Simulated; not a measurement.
Consider the isomerisation: `O[SiH2][CH2][SbH2]` → `C[SiH](O)[SbH2]`.

Isolated molecules relaxed with PBE0-D4/def2-TZVP; ΔE leaves out vibrations. CBS: MP2 limit from def2 TZ/QZ plus the TZ coupled-cluster correction, frozen cores. def2 core potentials past Kr. For Sb outer-core shells are correlated without core-valence functions, which leaves a few kJ/mol of doubt a bond. One conformer a species, not always the lowest.

```
             species  CCSD(T)/CBS(def2) energy (Eh)
`O[SiH2][CH2][SbH2]`                     -646.56944
   `C[SiH](O)[SbH2]`                     -646.58644
```

(1) Work out ΔE.

Largest T1 diagnostic among the species: 0.013.

## Answers

(1) ΔE = (-646.58644) − (-646.56944) = -0.01700 Eh = -44.6 kJ/mol.

Wall time of a run on species here: PBE0-D4/def2-TZVP vibrational analysis, 2.5 min. It ran on 4 threads of Arm Neoverse V2. Shared host; development build.
